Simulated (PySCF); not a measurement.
Isomers of C4H4FNSe. Method: PBE0-D3(BJ)/def2-SVP geometry optimisation, gas phase in PySCF. Energies are electronic, without zero-point or thermal terms, for one conformer each. No frequencies were run at this level. Point groups hold within 0.08 Å.

Question: Order them by energy at this level, lowest first, and give relative energies in kJ/mol.
A. `[CH3:1][Se:2]/[C:3]([F:4])=[CH:5]/[C:6]#[N:7]` with C1–Se2–C3–F4 -29°
B. `Cc1nc[se]c1F`
C. `CC1=C(F)C=N[Se]1`
D. `[F:1][CH2:2][c:3]1[cH:4][se:5][cH:6][n:7]1` with F1–C2–C3–C4 2°
E. `[N:1]#[C:2][C@:3]1([F:4])[CH2:5][CH2:6][Se:7]1` with C2–C3–C5–C6 -97°, C3–C5–C6–Se7 -17°, C5–C6–Se7–C3 14°, C2–C3–Se7–C6 103°
F. `[F:1][CH2:2][c:3]1[cH:4][n:5][se:6][cH:7]1` with F1–C2–C3–C4 -82°

Answer: D (0.0), B (9.4), C (18.0), F (33.7), E (85.8), A (93.1).

As drawn, the lowest has an aromatic ring, which the highest lacks; the highest has a C≡N group and a C=C bond outside aromatic rings, which the lowest lacks. Neighbours about 10 kJ/mol apart or less (FCc1c[se]cn1 and Cc1nc[se]c1F; Cc1nc[se]c1F and Cc1[se]ncc1F; N#C[C@]1(F)CC[Se]1 and C[Se]/C(F)=C/C#N) can change places with a better method, another conformer or zero-point energy.

```tsv
SMILES	E (Eh)	E rel (kJ/mol)	dipole (D)	point group	A, B, C (MHz)
FCc1c[se]cn1	-2709.82112	0.0	1.31	–	4808, 1050, 866.7
Cc1nc[se]c1F	-2709.81755	9.4	0.74	Cs	3202, 1614, 1081
Cc1[se]ncc1F	-2709.81426	18.0	2.26	–	3116, 1636, 1080
FCc1cn[se]c1	-2709.80831	33.7	2.46	C1	5353, 976.6, 875.2
N#C[C@]1(F)CC[Se]1	-2709.78843	85.8	3.94	C1	2667, 1417, 1365
C[Se]/C(F)=C/C#N	-2709.78566	93.1	5.44	C1	5218, 874.2, 765.7
```

Q: How do the relative energies change in single points at PBE0/def2-SVPD (no added dispersion term) on the same geometries?

A: 
```csv
SMILES,PBE0-D3(BJ)/def2-SVP (kJ/mol),PBE0/def2-SVPD (kJ/mol),shift
FCc1c[se]cn1,0.0,0.0,0.0
Cc1nc[se]c1F,9.4,14.0,+4.6
Cc1[se]ncc1F,18.0,21.5,+3.5
FCc1cn[se]c1,33.7,27.9,-5.8
N#C[C@]1(F)CC[Se]1,85.8,88.1,+2.3
C[Se]/C(F)=C/C#N,93.1,103.7,+10.6
```

Each column counts from its own lowest isomer. The order is unchanged; the largest shift is 10.6 kJ/mol.

Q: As an exercise, what shares would exp(−E/RT) give at 1000 K from these electronic energies alone (no entropy, no degeneracies)?

A: RT = 8.314 kJ/mol: FCc1c[se]cn1 68.7 %, Cc1nc[se]c1F 22.2 %, Cc1[se]ncc1F 7.9 %, FCc1cn[se]c1 1.2 %, N#C[C@]1(F)CC[Se]1 under 0.1 %, C[Se]/C(F)=C/C#N under 0.1 %.

Wall times with 11 atoms in the input: TDDFT PBE0/def2-SVPD (6 runs), 35 to 89 s each; PBE0-D3(BJ)/def2-SVP geometry optimisation (6 runs), 52 s to 4.1 min each. They ran on one thread (processor not recorded). Each time covers all that its run computed.
